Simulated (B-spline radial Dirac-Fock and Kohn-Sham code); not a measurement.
Method: ΔSCF Dirac-Fock with Breit, self-energy and vacuum polarisation, finite nucleus, configuration average. Computed with a radial atomic solver. Free neutral atoms.

**Question.** Order these X-ray lines by photon energy, lowest first.
A. Pb Lγ1
B. Fm Lγ6
C. I Kβ3
D. Sb Kα1
E. Rh Kβ2''
F. Cm Lγ4

**Answer.** A (14760.3 eV), E (23165.8 eV), F (24289.8 eV), D (26356.8 eV), B (26486.9 eV), C (32233.7 eV).

**Question.** Order these X-ray lines by photon energy, lowest first.
A. Lu Lγ2
B. Ce Lγ3
C. Kr Kβ1
D. U Lα1
E. Po Lγ5
F. Ta Lℓ

**Answer.** B (6337.2 eV), F (7165.9 eV), A (10459.2 eV), D (13612.8 eV), C (14109.1 eV), E (15242.8 eV).
